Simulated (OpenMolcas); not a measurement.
**C2H8BN (SMILES BN(C)C): the vertical ionisation energy from total energies**

C2H8BN: 12 atoms, total charge 0, spin state singlet. SMILES: `BN(C)C`. Geometry: relaxed at PBE0-D4/def2-TZVP.

Both states at this one shape; open shells run unrestricted unless said. 1 Eh = 27.2114 eV.

| level | program | singlet C2H8BN (Eh) | doublet C2H8BN+ (Eh) | HOMO of the first (eV) |
| --- | --- | --- | --- | --- |
| BLYP/cc-pVDZ | OpenMolcas | -160.551030 | -160.210417 | -5.93 |
| PBE/cc-pVDZ | OpenMolcas | -160.415152 | -160.069364 | -6.09 |

Work out the vertical ionisation energy at each level.


1. BLYP/cc-pVDZ: -160.210417 − (-160.551030) = 0.340613 Eh = 9.27 eV; −ε(HOMO) = 5.93 eV.
2. PBE/cc-pVDZ: -160.069364 − (-160.415152) = 0.345788 Eh = 9.41 eV; −ε(HOMO) = 6.09 eV.

No measured value is set beside it here; the levels span 9.27 to 9.41 eV. In semi-local functionals −ε(HOMO) lies far under the ionisation energy, a result of self-interaction.

Run times: 4 timed runs behind this (inputs of 12 atoms) needed 85 s to 2.1 min of wall time each, on one thread of Intel Xeon Platinum 8259CL (Skylake/Cascade Lake). Launch command of the longest: `pymolcas run.inp > run.log`. The hosts were shared with other jobs, which can slow a run.
